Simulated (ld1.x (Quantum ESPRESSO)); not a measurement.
# Pseudopotential generation for Ra: RRKJ, revPBE, non-relativistic.

The input file (ld1.x (Quantum ESPRESSO) 7.5):

```
&input
   title='Ra', zed=88., rel=0, dft='REVPBE', iswitch=3,
   config='[Rn] 5f-2 6d0 7s1.75 7p0',
   nld=4, rlderiv=4.55, eminld=-3.0, emaxld=5.0, deld=0.02
 /
 &inputp
   pseudotype=2, tm=.false., rho0=0.02, lloc=1,
   nlcc=.true., rcore=2.45,
   file_pseudopw='Ra.UPF', file_wfcaegen='ae.wfc', file_wfcncgen='nc.wfc', file_beta='beta', file_chi='chi'
 /
4
7S  1  0   1.75   0.00  3.80  3.80  0.0
6D  3  2   0.00   0.00  4.20  4.20  0.0
5F  4  3  -2.00   0.30  3.50  3.50  0.0
6P  2  1   6.00   0.00  3.05  3.05  0.0
 &test
   configts(1)='6p6 6d0 7s1.75 7p0'
 /
```

Command:

```bash
ld1.x < Ra.in > Ra.out
```

Resulting log (shortened: banner, matrices, multipoles, cross overlaps and the repeated all-electron block are left out):

```
[... start of the log left out ...]
     s(3D/3D) =  1.000000  <r> =   0.1485  <r2> =    0.0257  r(max) =   0.1222
     s(5S/5S) =  1.000000  <r> =   0.8207  <r2> =    0.7517  r(max) =   0.7770
     s(5P/5P) =  1.000000  <r> =   0.8625  <r2> =    0.8342  r(max) =   0.7967
     s(4D/4D) =  1.000000  <r> =   0.3873  <r2> =    0.1724  r(max) =   0.3535
     s(6S/6S) =  1.000000  <r> =   1.8798  <r2> =    3.9443  r(max) =   1.7077
     s(5D/5D) =  1.000000  <r> =   0.9845  <r2> =    1.1017  r(max) =   0.8804
     s(4F/4F) =  1.000000  <r> =   0.3806  <r2> =    0.1701  r(max) =   0.3043
     s(6P/6P) =  1.000000  <r> =   2.1394  <r2> =    5.1473  r(max) =   1.8873
     s(6D/6D) =  1.000000  <r> =   3.5034  <r2> =   14.5417  r(max) =   2.6450
     s(7S/7S) =  1.000000  <r> =   5.1241  <r2> =   29.4068  r(max) =   4.5844
     s(7P/7P) =  1.000000  <r> =   6.4249  <r2> =   46.4742  r(max) =   5.5299

     ------------------------ End of All-electron run ------------------------

     --------------------- Generating NC pseudopotential ---------------------

      Generating local pot.: lloc=1, matching radius rcloc =   3.0500

      Computing core charge for nlcc:

       r > 2.45 : true rho core
       r < 2.45 : rho core = a sin(br)/r    a=   0.71  b=   1.10

      Integrated core pseudo-charge :   2.03
     Message from routine compute phi:
     negative determinant

      ld=   0.268560 f2ae -0.194169 faenor  0.194556
           0        1288        1287   99.252110668426212

 %%%%%%%%%%%%%%%%%%%%%%%%%%%%%%%%%%%%%%%%%%%%%%%%%%%%%%%%%%%%%%%%%%%%%%%%%%%%%%
     Error in routine compute_chi (1):
     n is too large
 %%%%%%%%%%%%%%%%%%%%%%%%%%%%%%%%%%%%%%%%%%%%%%%%%%%%%%%%%%%%%%%%%%%%%%%%%%%%%%

     stopping ...
```

The run stopped because the Bessel-function wave could not be built (negative determinant in compute_phi), and the routine for χ then failed on it.

The run took about 0.13 s on one core of a shared server CPU.
